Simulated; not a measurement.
Polarisabilities and homonuclear dispersion coefficients (atomic units). All-electron calculation, non-relativistic Kohn-Sham, LB94 model potential, spin-unpolarised, spherical densities, point nucleus. Program: a radial shooting solver on a logarithmic mesh with Libxc functionals. Response by self-consistent Sternheimer equations with the Hartree and adiabatic LDA kernel. For heavy and open-shell atoms this level of theory can miss by tens of per cent. "Uncoupled" leaves out the induced potential. Quadrupole and octupole values are given only where no p, d or f shell is open.

species,configuration,alpha1 (bohr^3),"alpha1, uncoupled",C6,recommended alpha1
Re,[Xe] 4f14 5d5 6s2,64.36,131.6,720.8,62 +/- 3
Os+,[Xe] 4f14 5d6 6s1,29.51,51.01,222.1,-
Ir2+,[Xe] 4f14 5d7,8.761,13.58,56.23,-
Pt3+,[Xe] 4f14 5d7,5.697,8.730,32.57,-
Au4+,[Xe] 4f14 5d7,4.048,6.170,20.83,-
Hg5+,[Xe] 4f14 5d7,3.048,4.633,14.23,-
Tl6+,[Xe] 4f14 5d7,2.391,3.629,10.20,-
Pb7+,[Xe] 4f14 5d7,1.932,2.930,7.568,-
Bi8+,[Xe] 4f14 5d7,1.597,2.420,5.775,-

Recommended values: Schwerdtfeger and Nagle, table of static dipole polarisabilities (2023 update), measured or computed.

Beside tabulated values, note that relativity, absent from the non-relativistic runs, is large for the heavy elements, and spin-unpolarised runs miss the spin-polarisation part of the exchange energy of open shells.

Cost: 9 timed runs behind this took 0.87 to 1.1 s of wall time each (median 0.88 s), on one thread (processor not recorded).
